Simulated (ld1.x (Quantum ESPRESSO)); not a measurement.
# protactinium: variants of one TM potential

Base potential:

* Element: protactinium (Pa)
* Generator: ld1.x (Quantum ESPRESSO) 7.5
* Type: norm-conserving Troullier–Martins (Kleinman–Bylander form)
* Functional: PBE
* Relativity: scalar-relativistic
* Frozen core: [Xe] 4f14 5d10 6s2
* Valence charge: 11
* Reference configuration: 5f2 6p6 6d2 7s1 7p0
* Partial waves: 7s (bound): rc 3.50 bohr; 6p (bound): rc 1.80 bohr; 6d (bound): rc 3.95 bohr; 5f (bound): rc 1.05 bohr
* Local potential: all-electron potential smoothed inside 2.50 bohr (lloc = -1)
* Core correction: none

All-electron outer shells of the reference configuration (PBE, scalar-relativistic, ld1.x):

```
shell  level (eV)  outermost node (bohr)  outermost maximum (bohr)
   5d      -92.31                   0.43                      0.82
   6s      -44.83                   0.80                      1.39
   6p      -21.64                   0.91                      1.65
   7s       -3.84                   1.80                      3.58
   6d       -1.92                   1.10                      2.49
   5f       -1.58                   0.45                      1.11
   7p       -1.04                   2.28                      5.22
```

Cutoffs, loose and tight: the cutoffs (Ry, on a coarse ladder) from which the occupation-weighted sum of valence levels, in a spherical-Bessel basis at the reference potential, stays within 10 and 1 mRy of its value at 400 Ry. They do not see the model core or the augmentation charge, which bear on the density cutoff. Test errors are all-electron minus pseudo excitation energies from the reference, over the configurations 5f2 6p6 6d1 7s2 7p0; 5f2 6p6 6d1 7s1 7p0; 5f2 6p6 6d1 7s0 7p0; 5f2 6p6 6d0 7s2 7p1; 5f2 6p6 6d0 7s0 7p0; 5f2 6p6 6d2 7s0 7p0; 5f3 6p6 6d0 7s2 7p0. A dash means not determined; rows that change the core or the reference have their own tests.

A true bound ghost makes a file unfit for plane-wave use even where its test errors are small: the radial tests pick states by their node count and pass the ghost by.

| change | outcome | cutoff, loose | cutoff, tight | bound ghosts | largest test error (meV) |
| --- | --- | --- | --- | --- | --- |
| base | generated | 160 Ry | 180 Ry | s | +41 |
| core correction a·sin(br)/r model core inside 0.56 bohr | generated | 160 Ry | 180 Ry | s | -108 |
| core correction a·sin(br)/r model core inside 0.66 bohr | generated | 160 Ry | 180 Ry | s | -108 |
| core correction a·sin(br)/r model core inside 0.86 bohr | generated | 160 Ry | 180 Ry | s | -108 |
| core correction a·sin(br)/r model core inside 1.02 bohr | generated | 160 Ry | 180 Ry | s | -107 |
| core correction a·sin(br)/r model core inside 1.18 bohr | generated | 160 Ry | 180 Ry | s | -105 |

Time and hardware: 6 timed runs behind this needed 2.5 to 3.6 s of wall time each (median 2.5 s), on one thread (processor not recorded).
